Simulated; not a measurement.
Input (HF/def2-TZVP):

Input:
```yaml
crystal:
  periodic: [false, false, false]
  atoms:
    - {symbol: Ta, position_ang: [0.65967430, -0.24623403, 0.01176553]}
    - {symbol: O, position_ang: [1.36412049, 0.04232104, -1.52187224]}
    - {symbol: Br, position_ang: [-1.68769108, 0.50390045, 0.32331699]}
basis:
  gaussian:
    orbitals: def2-TZVP
hamiltonian:
  xc: {name: HF}
magnetization: {spin_polarized: true, initial_magnetization: 2}
relax: {f_tol: 0.003, max_steps: 100}
```

End of the output:

```
reference -73573.54446612 eV, -2703.7778891905 hartree; 29, 27 occupied and 90, 92 virtual orbitals, 967 factors
relax step   6: F+E_penalty+E_count = -73573.54446612 eV  Δ(F+E_penalty+E_count) = +9.958e-8 eV  max|allowed force component| = 1.844e-2 eV/Å  Δτ_max = 0.0026 Å  (54 SCF iters, rejected (line search))
these checks for a lower state are left out or cut short: starts, cluster_reference, orbital_swaps, neighbouring_geometries, increment
integrals: 0.06 GiB planned
967 factors; integrals over basis functions are off by at most 3.3e-4 eV
mean field: 0.52 GiB planned
mean field -73573.54449016 eV, -2703.7778900737 hartree, gradient 7.4e-6 eV, S^2 2.040710; 0 other end points of the search recorded, 0 dependent functions left out
the calculation of the forces begins
reference -73573.54449016 eV, -2703.7778900737 hartree; 29, 27 occupied and 90, 92 virtual orbitals, 967 factors
relax step   7: F+E_penalty+E_count = -73573.54449016 eV  Δ(F+E_penalty+E_count) = -2.394e-5 eV  max|allowed force component| = 8.335e-5 eV/Å  Δτ_max = 0.0009 Å  (55 SCF iters, accepted)
integrals: 0.06 GiB planned
967 factors; integrals over basis functions are off by at most 3.3e-4 eV
mean field: 0.52 GiB planned
mean field evaluation 320: about -73565.7990 eV, gradient 4.1e1 eV
mean field evaluation 352: about -73573.5100 eV, gradient 7.9e-2 eV
mean field evaluation 384: about -73573.1179 eV, gradient 1.5e0 eV
mean field evaluation 416: about -73573.4675 eV, gradient 5.4e-1 eV
mean field evaluation 448: about -73568.5553 eV, gradient 2.8e0 eV
mean field evaluation 480: about -73568.3786 eV, gradient 1.2e0 eV
mean field evaluation 512: about -73569.3315 eV, gradient 3.0e0 eV
mean field evaluation 544: about -73573.5445 eV, gradient 1.7e-2 eV
mean field evaluation 576: about -73573.4931 eV, gradient 6.0e-1 eV
mean field -73573.54449016 eV, -2703.7778900737 hartree, gradient 7.4e-6 eV, S^2 2.040710; 5 other end points of the search recorded, 0 dependent functions left out
the calculation of the forces begins
reference -73573.54449016 eV, -2703.7778900737 hartree; 29, 27 occupied and 90, 92 virtual orbitals, 967 factors
Total energy: -73573.54449016 eV, -2703.7778900737 hartree
Atom 0 at     0.630656    -0.210291    -0.059155 Å, force     0.000063     0.000004    -0.000078 eV/Å
Atom 1 at     1.456692     0.007871    -1.520512 Å, force     0.000020    -0.000021     0.000037 eV/Å
Atom 2 at    -1.751244     0.502408     0.392877 Å, force    -0.000083     0.000016     0.000040 eV/Å
Dipole moment:     0.180749    -0.287900     0.621234 e Å
```

The spin state was set by rule; other spins were not relaxed.
